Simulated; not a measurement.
Polarisabilities and homonuclear dispersion coefficients (atomic units). All-electron calculation, non-relativistic Kohn-Sham, LDA (Slater exchange, Perdew-Wang correlation), spin-polarised, spherical densities, point nucleus; open shells are filled with parallel spins first (spin-orbit coupling, left out, can overturn this in heavy ions). Program: a radial shooting solver on a logarithmic mesh with Libxc functionals. Response by self-consistent Sternheimer equations with the Hartree and adiabatic LDA kernel. For heavy and open-shell atoms this level of theory can miss by tens of per cent. "Uncoupled" leaves out the induced potential. Quadrupole and octupole values are given only where no p, d or f shell is open. The Sternheimer factor gamma scales a distant field gradient at the nucleus by 1 - gamma.

species      configuration  alpha1 (bohr^3)  alpha1, uncoupled  alpha2 (bohr^5)  alpha3 (bohr^7)     C6    C8  Sternheimer gamma  recommended alpha1
B             [He] 2s2 2p1            23.96              35.68                -                -  117.7     -                  -        20.5 +/- 0.1
Be+               [He] 2s1            21.22              25.05            59.61            507.3  55.70  1155              0.488                   -
Xe3+     [Kr] 4d10 5s2 5p3            9.951              17.42                -                -  59.11     -                  -                   -
In2+         [Kr] 4d10 5s1            14.65              22.63            50.95            391.4  68.73  1452              -20.0                   -
Bh2+     [Rn] 5f14 6d4 7s1            32.96              53.96                -                -  260.5     -                  -                   -
Am            [Rn] 5f7 7s2            244.7              481.2                -                -      -     -                  -          131 +/- 25
Fm           [Rn] 5f12 7s2            216.3              418.0                -                -   3738     -                  -          113 +/- 20
Cd+          [Kr] 4d10 5s1            24.43              38.09            124.8             1380  142.5  4268              -23.0                   -
In       [Kr] 4d10 5s2 5p1            73.98              111.3                -                -  767.8     -                  -            65 +/- 4

Recommended values: Schwerdtfeger and Nagle, table of static dipole polarisabilities (2023 update), measured or computed.

Beside tabulated values, note that relativity, absent from the non-relativistic runs, is large for the heavy elements.

Time and hardware: 9 timed runs behind this took 0.1 to 1.9 s of wall time each (median 0.94 s), on one thread (processor not recorded).
